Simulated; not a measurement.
`F[Si]([SiH3])([SiH3])Cl` → `F[Si]Cl` + `[SiH3][SiH3]` at 600 K and 1 bar (silylene formation by 1,1-elimination).

Program: an electronic-structure code. Geometries: PBE0-D4/def2-TZVP. ΔE: electronic, gas phase. CCSD(T)/CBS is the MP2 limit (def2-TZVPP, def2-QZVPP) plus CCSD(T) − MP2 in def2-TZVPP, frozen cores. This one scheme is used for every species.

| species | CCSD(T)/CBS energy (Eh) | H − E (kJ/mol) | S (J/(mol·K)) |
| --- | --- | --- | --- |
| `F[Si]([SiH3])([SiH3])Cl` | -1430.51902 | 222.6 | 524.2 |
| `F[Si]Cl` | -848.72390 | 37.4 | 311.4 |
| `[SiH3][SiH3]` | -581.74359 | 174.5 | 343.9 |

H − E and S are ideal-gas, rigid-rotor, harmonic terms from PBE0-D4/def2-TZVP. 1 Eh = 2625.50 kJ/mol, R = 8.31446 J/(mol·K).

**Question.** By hand: ΔE, ΔH, ΔS and ΔG.

**Answer.** ΔE = (-848.72390) + (-581.74359) − (-1430.51902) = 0.05153 Eh = 135.3 kJ/mol. Δ(H − E) = 37.4 + 174.5 − 222.6 = -10.7, so ΔH = 124.6 kJ/mol. ΔS = 311.4 + 343.9 − 524.2 = 131.1 J/(mol·K). ΔG = 124.6 − 600 × (131.1)/1000 = 45.9 kJ/mol.

**Question.** By hand: the equilibrium constant, and the temperature at which ΔG would vanish if ΔH and ΔS stayed fixed.

**Answer.** log₁₀ K = −ΔG/(RT ln 10) = -4.0. ΔG = 0 at ΔH/ΔS = 950 K.

The number of gas molecules changes by +1, which sets the sign of ΔS. A doubt of 5 kJ/mol in ΔE shifts log₁₀ K by 0.4 here. These are equilibria of isolated gas molecules and say nothing of rates. Largest T1 diagnostic: 0.014 (customary marks: 0.02 for closed shells, 0.045 for open ones).

Wall-clock times of runs on species here (3 to 11 atoms): PBE0-D4/def2-TZVPP single point (3 runs), 0.86 to 1.7 s each; PBE0-D4/def2-TZVP relaxation (3 runs), 6 to 12 s each; CCSD(T)/def2-TZVPP single point (3 runs), 2.9 to 62 s each; PBE0-D4/def2-TZVP vibrational analysis (3 runs), 9.5 to 77 s each. They ran on 2 to 4 threads of AMD EPYC 7R13 or AMD EPYC 9R45 (where recorded). Some hosts were shared with other jobs. The program was a development build.
